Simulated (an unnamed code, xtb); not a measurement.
## CH9N3Ti: which of two structures lies lower

We compare a, a singlet given by its coordinates, with b, a singlet given by its coordinates. Both are isolated molecules in the gas phase, relaxed with PBE0-D4/def2-SVP.

a (Å):

```xyz
14

C     0.0446    0.2226   -1.1802
N     2.7977   -0.4643    0.2951
N     0.9620   -2.7828   -0.5901
N     2.5024   -1.1411   -2.7024
Ti    1.6525   -1.1038   -1.0373
H     0.4050    1.2542   -1.3369
H    -0.6078   -0.0503   -2.0278
H    -0.5592    0.2020   -0.2562
H     3.1374    0.4958    0.2908
H     3.1066   -0.9340    1.1410
H     1.0542   -3.6588   -1.0959
H     0.3360   -2.9077    0.2032
H     3.4695   -0.9234   -2.9234
H     1.9832   -1.3129   -3.5614
```

Close contacts (Å): C1–Ti5 2.09, N2–Ti5 1.87, N3–Ti5 1.87, N4–Ti5 1.87, C1–H6 1.10, C1–H7 1.10, C1–H8 1.10, N2–H9 1.02, N2–H10 1.02, N3–H11 1.02, N3–H12 1.02, N4–H13 1.02, N4–H14 1.02, Ti5–H6 2.68, Ti5–H7 2.68, Ti5–H8 2.68, Ti5–H9 2.55, Ti5–H10 2.62.

b (Å):

```xyz
14

C     1.0434    0.0732   -1.5825
N     1.2807    0.5264    1.5441
N    -0.5107   -1.9291    0.2338
N    -1.3967    1.1208   -0.0567
Ti    0.3312   -0.2261    0.0799
H    -1.9922    0.8116   -0.8233
H    -1.9737    1.2156    0.7791
H    -1.0424    2.0424   -0.3080
H     1.3106    0.2463    2.5211
H     2.0500    1.1727    1.3734
H    -0.5858   -2.6354   -0.4936
H    -0.7949   -2.3510    1.1160
H     0.4920   -0.7089   -2.1567
H     1.7755    0.6127   -2.1977
```

Close contacts (Å): C1–Ti5 1.83, N2–Ti5 1.90, N3–Ti5 1.91, N4–Ti5 2.20, C1–H13 1.12, C1–H14 1.10, N2–H9 1.02, N2–H10 1.02, N3–H11 1.02, N3–H12 1.02, N4–H6 1.02, N4–H7 1.02, N4–H8 1.02, Ti5–H6 2.70, Ti5–H8 2.68, Ti5–H9 2.67, Ti5–H10 2.57, Ti5–H11 2.64.

**Question.** Which of the two would you expect CCSD(T)/def2-SVP + ΔMP2/def2-TZVPP electronic energies to favour?

**Answer.** Structure a; the calculation gives E(b) − E(a) = +1.113 eV.

Level by level:

```csv
level,geometry,E(b) − E(a) (eV),departure from the last row (eV),"job, with rough time for the two"
PBE0-D4/def2-SVP,PBE0-D4/def2-SVP,+1.462,+0.349,"optimisation, 3.6 min"
HF/def2-SVP,PBE0-D4/def2-SVP,+1.662,+0.549,part of the CCSD(T) run
MP2/def2-SVP,PBE0-D4/def2-SVP,+1.098,−0.015,part of the CCSD(T) run
CCSD(T)/def2-SVP,PBE0-D4/def2-SVP,+1.235,+0.122,single point
CCSD(T)/def2-SVP + ΔMP2/def2-TZVPP,PBE0-D4/def2-SVP,+1.113,,"single point, 2.3 min"
```

The levels shown agree on the order. The largest departure from CCSD(T)/def2-SVP + ΔMP2/def2-TZVPP is that of HF/def2-SVP, 0.549 eV. A small imaginary or near-zero mode remains, so no thermal terms are given. Levels run at GFN2-xTB geometries aren't shown. The last row adds to CCSD(T) the change of the MP2 difference between the two basis sets, here −0.122 eV.

The correlated steps freeze 9 core orbitals. Run with the unnamed code, xtb 6.7.1; the last row on 2 threads of Arm Neoverse V1 on a shared host.
